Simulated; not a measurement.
`B[AsH2]` + `NC(=O)S` → `BNC(=O)S` + `[AsH3]` at 400 K and 1 bar (cleavage of the B–As bond).

Isolated molecules relaxed with PBE0-D4/def2-TZVP; ΔE leaves out vibrations. CBS: MP2 limit from def2 TZ/QZ plus the TZ coupled-cluster correction, frozen cores. For As outer-core shells are correlated without core-valence functions, which leaves a few kJ/mol of doubt a bond. Scalar relativity is left out up to krypton. One conformer a species, not always the lowest.

| species | CCSD(T)/CBS energy (Eh) | H − E (kJ/mol) | S (J/(mol·K)) |
| --- | --- | --- | --- |
| `B[AsH2]` | -2262.17165 | 113.6 | 288.1 |
| `NC(=O)S` | -567.51398 | 143.7 | 320.6 |
| `BNC(=O)S` | -592.93396 | 181.4 | 349.2 |
| `[AsH3]` | -2236.79077 | 72.0 | 234.9 |

H − E and S are ideal-gas, rigid-rotor, harmonic terms from PBE0-D4/def2-TZVP, for one conformer and one mirror image of each species. 1 Eh = 2625.50 kJ/mol, R = 8.31446 J/(mol·K).

Q: By hand: ΔE, ΔH, ΔS and ΔG.

A: ΔE = (-592.93396) + (-2236.79077) − (-2262.17165) − (-567.51398) = -0.03910 Eh = -102.7 kJ/mol. Δ(H − E) = 181.4 + 72.0 − 113.6 − 143.7 = -3.9, so ΔH = -106.6 kJ/mol. ΔS = 349.2 + 234.9 − 288.1 − 320.6 = -24.6 J/(mol·K). ΔG = -106.6 − 400 × (-24.6)/1000 = -96.8 kJ/mol.

Q: By hand: the equilibrium constant, and the temperature at which ΔG would vanish if ΔH and ΔS stayed fixed.

A: log₁₀ K = −ΔG/(RT ln 10) = 12.6. ΔG = 0 at ΔH/ΔS = 4333 K, far beyond where these terms or the molecules hold.

ΔH outweighs TΔS. A doubt of 5 kJ/mol in ΔE shifts log₁₀ K by 0.7 here. Other conformers and mirror images would add mixing entropy, several J/(mol·K) or more a flexible species. These are equilibria of isolated gas molecules and say nothing of rates. Largest T1 diagnostic: 0.016 (customary marks: 0.02 for closed shells, 0.045 for open ones).

Wall-clock times of runs on species here (4 to 9 atoms): PBE0-D4/def2-TZVP relaxation (4 runs), 1.4 to 24 s each; PBE0-D4/def2-TZVP vibrational analysis (4 runs), 4.7 s to 1.7 min each. They ran on 2 threads of Arm Neoverse V2 or Intel Xeon Platinum 8559C (where recorded). Some hosts were shared, and the program was a development build.
